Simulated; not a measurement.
The same path of CH$_{3}$BFI (7 atoms, charge 0, multiplicity 1) was run twice with different band settings. The coordinate that changes most is the dihedral H6–C1–B2–I4.

The calculation used RKS B3LYP-D4/def2-SVP.

Relaxed end points:

```xyz
7
Properties=species:S:1:pos:R:3
C 0.056 0.759 -0.018
B 0.084 -0.794 0.111
F 0.922 -1.389 0.940
I -1.222 -2.098 -1.019
H -0.649 1.140 -0.767
H -0.200 1.193 0.966
H 1.071 1.122 -0.258
```

```xyz
7
Properties=species:S:1:pos:R:3
C 0.067 0.749 -0.122
B 0.091 -0.802 0.035
F 1.066 -1.519 -0.494
I -1.436 -1.906 1.099
H 0.013 0.997 -1.198
H -0.762 1.246 0.396
H 1.023 1.167 0.239
```

Common settings: climbing image yes; spring 5.0 eV/Å²; optimiser quadratic models (default); start path IDPP; force threshold 0.05 eV/Å; end points relaxed.

| run | movable images | iteration limit |
| --- | --- | --- |
| 1 | 7 | 47 |
| 2 | 1 | 60 |

(1) What does each run give, and how far can it be trusted?

Answers

(1) Run 1: converged after 5 iterations, highest image 0.000 eV above the first end. The highest image is an end point: on this band no image between the ends rises above it.
Run 2: converged after 4 iterations, highest image 0.000 eV above the first end. The highest image is an end point: on this band no image between the ends rises above it. So few images can step over the top or miss a turn of the path.

Wall time of the runs: B3LYP-D4/def2-SVP relaxation (2 runs, 7 atoms), 33 to 36 s each; B3LYP-D4/def2-SVP path search (2 runs, 7 atoms), 25 s to 2.6 min each; B3LYP-D4/def2-SVP vibrational analysis, 1.8 min. They ran on one thread of Arm Neoverse V1. Each time covers all that its run computed. The hosts were shared, so the times are rough. The program was a development build.
